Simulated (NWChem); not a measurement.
System: BNH$_{3}$Cl$_{2}$F; SMILES of its parts FB(Cl)Cl.N

```xyz
8

B      0.2717    -0.0001     0.1621
F      1.1413    -0.0001     1.2080
Cl    -0.7164    -1.5412     0.0270
Cl    -0.7164     1.5413     0.0271
N      1.2128     0.0000    -1.1739
H      0.6311     0.0301    -2.0130
H      1.7829    -0.8491    -1.2008
H      1.8248     0.8199    -1.1708
```
Atoms are numbered in this order, from 1.

All runs: NWChem. Pople sets run with spherical d functions. Geometry: optimised at PBE0/def2-SVP. B3LYP is NWChem's, with the RPA form of VWN correlation. Vertical excitations in the gas phase; the lowest state need not have the same character in each row.

Q: Among these, which level gives the highest value of “lowest excitation, singlet (eV)”?
A) BHandHLYP/6-31+G*, full TDDFT
B) B3LYP/6-31+G*, full TDDFT
C) PBE/6-31+G*, full TDDFT

A: A, BHandHLYP/6-31+G*, full TDDFT. Values: PBE/6-31+G*, full TDDFT 5.19; B3LYP/6-31+G*, full TDDFT 5.89; BHandHLYP/6-31+G*, full TDDFT 7.00
